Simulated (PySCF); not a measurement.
(NaCCH)2 ring, C4H2Na2.
Structure used (PBE0-D3(BJ)/def2-SVP), in Å, numbered top down from 1:
```xyz
8
C4H2Na2 angstrom
Na     0.7787   -1.0397   -0.8002
C      1.5846    0.5264    0.7962
C      1.8373    1.3739    1.6639
Na    -0.7594    1.1108    0.7178
C     -1.5712   -0.4784   -0.8521
C     -1.8448   -1.4007   -1.6328
H      2.1528    2.0795    2.4160
H     -2.1781   -2.1720   -2.3089
```

Computed at PBE0/pcSseg-1 (PySCF, non-relativistic), with Q(23Na) = 0.104 b: Na1, 23Na (I = 3/2): χzz = -7.466 MHz, η = 0.458.

Task: Find the zero-field quadrupole resonance frequencies of 23Na at Na1.

Result: From ν = (|χ|/2)√(1 + η²/3): ν = 3.862 MHz (sodium bonded to 2 C).

In a crystal, neighbours and librations shift these lines. Isolated species at its PBE0-D3(BJ)/def2-SVP geometry (one conformer only). With so small a basis the couplings can be 20 % off.

Time and hardware: the PBE0/pcSseg-1 NMR shielding run behind this (8 atoms in its input) took 5.5 s (wall time) on one thread (processor not recorded).
